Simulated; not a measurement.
Bk I, configuration [Rn] 5f9 7s2 (the NIST ground configuration).

Calculated with a radial shooting solver on a logarithmic mesh with Libxc functionals: scalar-relativistic Kohn-Sham, LDA (Slater exchange, VWN5 correlation), spin-polarised, spherical densities, finite nucleus; open shells are filled with parallel spins first (spin-orbit coupling, left out, can overturn this in heavy ions); Fermi nuclear charge, rms radius 5.82 fm (estimated from 0.836 A^(1/3) + 0.57 fm); hard spherical wall at 6 bohr.

Energy parts (eV):
| part | energy |
|---|---|
| total | -871653.28 |
| kinetic | 1047895.59 |
| electron-nucleus | -2228257.68 |
| Hartree | 322443.16 |
| exchange-correlation | -13734.35 |

Orbitals (lengths in bohr, moments of r in powers of bohr; r(max) is where P^2 peaks; r(90%) holds 90 % of the orbital's charge):
orbital  occ.  eigenvalue (eV)    r(max)  r(90%)      <r^2>
1s down     1        -131960.3  0.007367  0.0235  0.0002250
1s up       1        -131960.3  0.007367  0.0235  0.0002250
2s up       1        -25187.83   0.04447  0.0828   0.003336
2s down     1        -25187.80   0.04447  0.0828   0.003336
2p up       3        -20533.98   0.03858  0.0819   0.003070
2p down     3        -20533.95   0.03858  0.0819   0.003070
3s up       1        -6464.797    0.1263   0.201    0.02139
3s down     1        -6464.218    0.1263   0.201    0.02139
3p up       3        -5188.653    0.1304   0.213    0.02342
3p down     3        -5188.050    0.1304   0.213    0.02342
3d up       5        -4166.151    0.1068   0.200    0.01959
3d down     5        -4165.661    0.1068   0.200    0.01959
4s up       1        -1694.216    0.2804   0.420    0.09757
4s down     1        -1693.788    0.2804   0.420    0.09757
4p up       3        -1278.026    0.3023   0.460     0.1155
4p down     3        -1277.628    0.3023   0.460     0.1155
4d up       5        -889.3164    0.3048   0.487     0.1252
4d down     5        -888.8781    0.3048   0.487     0.1251
4f up       7        -488.5282    0.2616   0.495     0.1204
4f down     7        -487.9179    0.2617   0.495     0.1203
5s up       1        -383.5907    0.5742   0.848     0.4042
5s down     1        -381.7253    0.5736   0.846     0.4030
5p up       3        -251.2659    0.6409   0.966     0.5190
5p down     3        -248.9496    0.6401   0.965     0.5172
5d up       5        -120.5204    0.7181    1.15     0.7087
5d down     5        -117.8382    0.7166    1.15     0.7067
6s up       1         -53.6037     1.209    1.89      1.967
6s down     1         -51.1464     1.212    1.90      1.996
6p up       3         -22.8217     1.467    2.45      3.204
6p down     3         -21.0458     1.479    2.50      3.319
5f up       7          -2.8609    0.8986    2.01      1.906
7s up       1          -1.9246     3.137    4.48      11.62
7s down     1          -1.5749     3.189    4.52      11.84
5f down     2          -0.3442    0.8987    2.15      2.112
6d up       0           0.8905     2.320    4.14      8.694
6d down     0           1.5014     2.437    4.22      9.153
7p up       0           3.9344     3.796    4.83      14.38
7p down     0           4.2295     3.833    4.84      14.50
6f up       0          12.5847     4.036    4.95      15.48
6f down     0          12.8266     4.066    4.96      15.49

The highest occupied level is 5f down at -0.344 eV. The spin density at the nucleus is -6.32 e/bohr^3 (1s 0.02, 2s -3.34, 3s -14.45, 4s 10.45, 5s -55.87, 6s 47.26, 7s 9.61). The pressure on the wall is 6.24 GPa. Summed over all electrons, <r^2> = 79.78 bohr^2, which gives a Langevin (diamagnetic) susceptibility term of -63.2 x 10^-6 cm^3/mol.

Run time: the calculation behind this took 0.32 s (wall time) on one thread (processor not recorded).
